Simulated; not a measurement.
Problem. All-electron atom: the neptunium ion Np70+ in [Ar] 3d5. Method: Dirac Kohn-Sham, PBE, spin-unpolarised, spherical densities, finite nucleus; open shells fill j = l - 1/2 first; Fermi nuclear charge, rms radius 5.7436 fm; computed with a radial shooting solver on a logarithmic mesh with Libxc functionals. Some entries of the table are withheld. Estimate them.

orbital,occ.,eigenvalue (eV),<r^2> (bohr^2),<r> (bohr)
1s1/2,2,-124102.4,0.0002541,0.01344
2s1/2,2,-27501.55,0.003699,0.05535
2p1/2,2,(1),(2),0.04472
2p3/2,4,(3),(4),0.05492
3s1/2,2,-10386.99,0.02234,0.1394
3p1/2,2,-10086.96,(5),0.1302
3p3/2,4,-9050.173,(6),0.1464
3d3/2,4,(7),0.01818,0.1251
3d5/2,1,(8),0.01949,0.1299
4s1/2,0,-5341.721,0.08147,0.2685
4p1/2,0,-5210.235,0.07799,0.2616
4p3/2,0,-4821.506,0.09147,0.2837

Solution. 
(1) 2p1/2 eigenvalue (eV): -26778.74
(2) 2p1/2 <r^2> (bohr^2): 0.002537
(3) 2p3/2 eigenvalue (eV): -22699.52
(4) 2p3/2 <r^2> (bohr^2): 0.003671
(5) 3p1/2 <r^2> (bohr^2): 0.01983
(6) 3p3/2 <r^2> (bohr^2): 0.02486
(7) 3d3/2 eigenvalue (eV): -8620.396
(8) 3d5/2 eigenvalue (eV): -8401.943

Run time: the run behind this took 0.08 s on one thread (processor not recorded).
